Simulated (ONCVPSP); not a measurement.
Cutoff test, tungsten (W), ONCV

```
Element                 : tungsten (W)
Generator               : ONCVPSP 4.0.1
Type                    : optimised norm-conserving Vanderbilt (ONCV)
Functional              : PBE
Relativity              : scalar-relativistic
Frozen core             : [Kr] 4d10 4f14
Valence charge          : 14
Reference configuration : 5s2 5p6 5d4 6s2
Partial waves           : 5s+6s: rc 1.80 bohr, ncon 4, nbas 8, qcut 7.5 1/bohr, 2 projectors; 5p: rc 1.70 bohr, ncon 4, nbas 8, qcut 9.9 1/bohr, 2 projectors, debl 3 Ha; 5d: rc 2.35 bohr, ncon 4, nbas 8, qcut 7.8 1/bohr, 2 projectors, debl 3.5 Ha; f scattering state at 0.09 Ha: rc 1.80 bohr, ncon 4, nbas 7, qcut 6.2 1/bohr, 2 projectors, debl 2.3 Ha
Local potential         : polynomial inside 1.10 bohr (lpopt 4, dvloc0 6 Ha)
Core correction         : none
```

Question: For each optimised wave give the share of its norm inside rc, the residual kinetic energy above qcut (Ha) and the cutoffs (Ha) for errors of 10, 1, 0.1 and 0.01 mHa per electron.

Answer:

| wave | norm inside rc | residual KE | 10 mHa | 1 mHa | 0.1 mHa | 0.01 mHa |
| --- | --- | --- | --- | --- | --- | --- |
| 5s | 0.966 | 4.2e-07 | 14.0 | 18.6 | 22.1 | 25.0 |
| 6s | 0.077 | 8.3e-07 | 11.2 | 17.5 | 21.8 | 25.1 |
| 5p | 0.856 | 2.2e-08 | 19.0 | 27.0 | 32.9 | 37.7 |
| p projector 2 | 0.074 | 2.4e-08 | 15.7 | 26.4 | 33.3 | 38.8 |
| 5d | 0.693 | 2.8e-09 | 11.1 | 15.2 | 18.7 | 21.8 |
| d projector 2 | 0.174 | 5.3e-09 | 13.2 | 16.8 | 20.1 | 23.2 |
| f projector 1 | 0.000 | 1.4e-06 | 0.2 | 0.4 | 1.7 | 12.1 |
| f projector 2 | 0.264 | 3.7e-01 | 74.4 | 85.9 | 115.4 | not reached |

The occupied waves need 27 Ha and 33 Ha for 1 and 0.1 mHa. Rows with under 1 % of the norm inside rc give no meaningful cutoff. The cutoffs count occupied waves only; projector 2 of the f channel, the hardest unoccupied one, needs 86 Ha at the loose tolerance.

Time and hardware: the ONCVPSP run behind this took 6.6 s of wall time on one thread (processor not recorded).
